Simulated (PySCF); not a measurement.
Species: C6H7BF2.
Structure used (PBE0-D3(BJ)/def2-SVP), in Å, numbered top down from 1:
```
atom  x, y, z in Å
C1     1.7740    1.3209    1.1648
C2     0.5360    0.8410    0.9731
C3     0.1789   -0.0091   -0.1382
C4    -0.9918   -0.5894   -0.5339
B5    -2.4072   -0.5388    0.0556
F6    -2.6664    0.1307    1.1707
F7    -3.4298   -1.1502   -0.5178
C8    -0.3505   -1.2377   -1.7454
C9     0.9780   -0.5697   -1.2888
H10    2.5875    1.0844    0.4722
H11    2.0130    1.9634    2.0154
H12   -0.2684    1.0867    1.6739
H13   -0.3418   -2.3398   -1.7428
H14   -0.7325   -0.9005   -2.7226
H15    1.3893    0.1817   -1.9823
H16    1.7865   -1.2638   -1.0078
```

All values: CAM-B3LYP/def2-SVPD (PySCF, non-relativistic), on one gas-phase PBE0-D3(BJ)/def2-SVP geometry that isn't relaxed in the solvent. The solvent is an IEF-PCM continuum (cavity from Bondi-type radii × 1.2), and excitations are vertical TDDFT with non-equilibrium linear response and a frozen core. The model holds no explicit solvent molecules, cavitation or dispersion.

Gas-phase singlets (H = HOMO, L = LUMO):

| state | E (eV) | λ (nm) | f | leading configurations |
| --- | --- | --- | --- | --- |
| S1 | 4.939 | 251 | 0.567 | H→L 98% |
| S2 | 5.839 | 212 | 0.000 | H-1→L 97% |
| S3 | 6.413 | 193 | 0.001 | H-3→L 92% |
| S4 | 6.624 | 187 | 0.002 | H→L+1 88% |
| S5 | 6.803 | 182 | 0.000 | H-2→L 66%, H→L+3 32% |

Task: Give the list for chloroform (ε = 4.711), n² = 2.09.

Result: 
| state | E (eV) | λ (nm) | f | leading configurations | change by rank (eV) |
| --- | --- | --- | --- | --- | --- |
| S1 | 4.721 | 263 | 0.672 | H→L 98% | -0.218 |
| S2 | 5.792 | 214 | 0.000 | H-1→L 97% | -0.047 |
| S3 | 6.347 | 195 | 0.001 | H-3→L 92% | -0.066 |
| S4 | 6.547 | 189 | 0.000 | H→L+1 86% | -0.077 |
| S5 | 6.761 | 183 | 0.002 | H-2→L 78%, H→L+3 20% | -0.042 |

Task: Give the list for dimethylsulfoxide (ε = 46.83), n² = 2.19.

Result: 
```csv
state,E (eV),λ (nm),f,leading configurations,change by rank (eV)
S1,4.703,264,0.676,H→L 98%,-0.236
S2,5.774,215,0.000,H-1→L 97%,-0.065
S3,6.323,196,0.001,H-3→L 92%,-0.090
S4,6.519,190,0.000,H→L+1 86%,-0.105
S5,6.750,184,0.004,"H-2→L 80%, H→L+3 18%",-0.053
```

Task: The ground-state energy changes by -0.129 eV from gas to dimethylsulfoxide. By how much does the total energy of gas-phase S1 change?

Result: E(S1) = E(S0) + excitation energy, so it changes by -0.129 − 0.236 = -0.365 eV: it is lowered more than the ground state, which is what a red shift means. This is the vertical state, with the slow part of the continuum still set for S0.

Task: How do the frontier levels move from gas to dimethylsulfoxide?

Result: 
```tsv
orbital	gas (eV)	solvent (eV)	change (eV)	Löwdin shares, gas	Löwdin shares, solvent
LUMO+2	1.51	1.75	+0.24	C1 23 %, H10 13 %, B5 13 %, C9 9 %	C1 26 %, C9 10 %, H10 10 %, C2 8 %
LUMO+1	1.07	1.04	-0.03	B5 46 %, C8 7 %, F7 6 %, C9 5 %	B5 58 %, F7 10 %, F6 8 %, C8 4 %
LUMO	-0.88	-0.75	+0.13	C1 19 %, C4 18 %, C3 18 %, B5 13 %	C3 18 %, C1 18 %, C4 18 %, B5 14 %
HOMO	-8.22	-8.06	+0.16	C4 26 %, C1 20 %, C3 17 %, C2 14 %	C4 26 %, C1 19 %, C3 16 %, C2 14 %
HOMO-1	-10.49	-10.30	+0.19	C4 20 %, C9 18 %, C8 14 %, C3 12 %	C4 19 %, C9 19 %, C8 14 %, C3 13 %
HOMO-2	-10.68	-10.50	+0.18	C2 28 %, C1 19 %, C3 19 %, C4 9 %	C2 28 %, C1 19 %, C3 18 %, C9 10 %
HOMO-3	-11.00	-10.76	+0.24	C8 25 %, C9 22 %, C3 12 %, C2 9 %	C8 26 %, C9 24 %, C3 12 %, C2 9 %
```

The HOMO–LUMO gap goes from 7.34 to 7.30 eV.

The run took 67 s of wall time on one thread, x86-64 server, no GPU, on a shared host. This is the whole response run at CAM-B3LYP/def2-SVPD in dimethylsulfoxide, SCF included.
